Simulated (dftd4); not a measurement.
Cl$_{2}$F$_{4}$Ga$_{2}$, singlet, geometry from GFN2-xTB (such geometries of metal compounds can be far from the true shape); D4 for blyp in dftd4.

dftd4 was given this input:
```
$ dftd4 mol.xyz --func blyp --charge 0 --json dftd4.json --noedisp

# file mol.xyz
8

Ga     1.48853593    -0.00140692    -0.00941002
Ga    -1.48853593     0.00140692     0.00941002
Cl     0.00163966     1.67292292     0.00924832
F      2.46114585    -0.02111287     1.43230365
F      2.44287632     0.01647775    -1.46330522
Cl    -0.00163966    -1.67292292    -0.00924832
F     -2.44285519     0.00508666     1.46342443
F     -2.46116699    -0.00045154    -1.43242286
```

What the program printed (banner, timings and long lists left out):

```
                    ____  _____ _____     ____  _  _
      -------------|  _ \|  ___|_   _|---|  _ \| || |------------
     |             | | | | |_    | | ___ | | | | || |_           |
     |             | |_| |  _|   | ||___|| |_| |__   _|          |
     |             |____/|_|     |_|     |____/   |_|            |
     |             ===================================           |
     |            E. Caldeweyher, S. Ehlert & S. Grimme          |
     |          Mulliken Center for Theoretical Chemistry        |
     |                    University of Bonn                     |
      -----------------------------------------------------------

Rational (Becke-Johnson) damping: blyp-D4-ATM
---------------------
  s6         1.0000
  s8         2.3408
  s9         1.0000
  a1         0.4449
  a2         4.0933
 alp        16.0000
--------------------

Dispersion energy:      -2.5560894857024E-02 Eh

[Info] JSON dump of results written to 'dftd4.json'
```
